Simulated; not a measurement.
A set of 12 reactions (group exchange), with CCSD(T)/CBS values in kJ/mol:

```tsv
reaction	ΔE
`C[SiH2][SiH](C)Cl` + `BSC#C` → `C#CSB[SiH2]C` + `C[SiH2]Cl`	4.5
`ClBC[O][GeH3]` + CH₃NH₂ → `NCBCl` + `C[O][GeH3]`	-7.3
`COB(F)OC` + `C#[C][GeH3]` → `CC#[C][GeH3]` + `COB(O)F`	-78.7
`[BH2][GaH][F]` + `OC#CCO` → `[BH2][Ga]([OH])[F]` + `CC#CO`	-170.6
`C[Si](Cl)(Cl)Cl` + BH₃ → `B[Si](Cl)(Cl)Cl` + CH₄	22.5
`C=[CH][AlH][CH3]` + `FC[SiH3]` → `[CH3][AlH][SiH2]CF` + `C=C`	-20.2
`[GaH2][SeH]` + `[SiH3]B1CN1` → `[SiH3]B1NC1[SeH]` + `[GaH3]`	154.7
`C[Te]C(C)=N` + `[AlH2][SiH3]` → `C[Te][AlH][SiH3]` + `CC=N`	-145.6
`CC[SiH2]O[SiH3]` + CH₃SH → `CC[SiH2]CS` + `O[SiH3]`	113.3
`[CH3][Sn]([Cl])([Cl])[Cl]` + `CC(C)(C)NN` → `CC(C)(C)[NH][Sn]([Cl])([Cl])[Cl]` + CH₃NH₂	-89.0
`BOC(=C)[SiH3]` + `C=C(N)S` → `C=C([SiH3])S` + `BOC(=C)N`	-12.3
`[CH3][Sn]([Cl])([Cl])[Cl]` + `C=COCC` → `CC[O][Sn]([CH3])([Cl])[Cl]` + `C=CCl`	69.3
```

Program: an electronic-structure code. Geometries: PBE0-D4/def2-TZVP. ΔE: electronic, gas phase. CCSD(T)/CBS adds triple-zeta CCSD(T) − MP2 to the extrapolated MP2 energy (def2 sets, frozen cores). This one scheme is used for every species. DFT in def2-TZVPP. Elements past krypton have def2 core potentials. For Ga, Ge, Se, Sn, Te outer-core shells are correlated without core-valence functions, which leaves a few kJ/mol of doubt a bond. Scalar relativity is left out up to krypton. Each species was taken in one conformer, which may not be the lowest. Close contacts that the SMILES don't draw, and that count in the energies: F···Al 2.06 Å in `[CH3][AlH][SiH2]CF`.

**Question.** Give the mean, mean absolute and largest difference (level minus CCSD(T)/CBS, kJ/mol) for: r2SCAN-D4, PBE0-D4, PBE, r2SCAN, PBE0, HF/def2-TZVPP, SCS-MP2/def2-TZVPP, CCSD/def2-TZVPP, HF/def2-QZVPP, MP2/def2-QZVPP, SCS-MP2/def2-QZVPP, HF/CBS(def2), MP2/CBS(def2), CCSD/CBS(def2). (Best estimate.)

**Answer.** The calculation gave: 
```tsv
level	mean	mean absolute	largest
r2SCAN-D4	1.1	4.4	10.2
PBE0-D4	0.6	6.6	12.7
PBE	1.0	8.7	21.2
r2SCAN	1.5	4.9	11.6
PBE0	1.9	7.8	19.9
HF/def2-TZVPP	8.6	12.3	29.5
SCS-MP2/def2-TZVPP	0.8	3.3	10.5
CCSD/def2-TZVPP	1.5	2.4	4.9
HF/def2-QZVPP	8.8	12.2	31.7
MP2/def2-QZVPP	-1.3	4.2	-9.3
SCS-MP2/def2-QZVPP	0.7	3.5	10.4
HF/CBS(def2)	8.8	12.2	32.0
MP2/CBS(def2)	-1.5	4.2	-10.1
CCSD/CBS(def2)	1.3	1.9	4.5
```

The largest T1 diagnostic in the set is 0.014, for `BOC(=C)N` (customary mark 0.02).

CCSD(T)/CBS is a level of theory with its own doubt, and the functionals carry their triple-zeta basis error, so these figures describe this set and don't rank the functionals.

Wall times of runs on species here (4 to 19 atoms): PBE0-D4/def2-TZVPP single point (46 runs), 0.25 to 19 s each on 2 to 6 threads, plus one NVIDIA H100 GPU for 5 of the runs; CCSD(T)/def2-QZVPP single point (7 runs), 3.9 to 41 s each on 2 to 4 threads, plus one NVIDIA H100 GPU for 2 of the runs; PBE0-D4/def2-TZVP relaxation (46 runs), 0.85 s to 2.2 min each on 2 to 6 threads, plus one NVIDIA H100 GPU for 5 of the runs; PBE0-D4/def2-TZVP vibrational analysis (35 runs), 1.7 s to 4.9 min each on 2 to 4 threads, plus one NVIDIA H100 GPU for one of the runs. They ran on various AMD EPYC, Arm Neoverse and Intel Xeon processors (where recorded). Some hosts and some GPUs were shared, so the times are rough. The program was a development build.
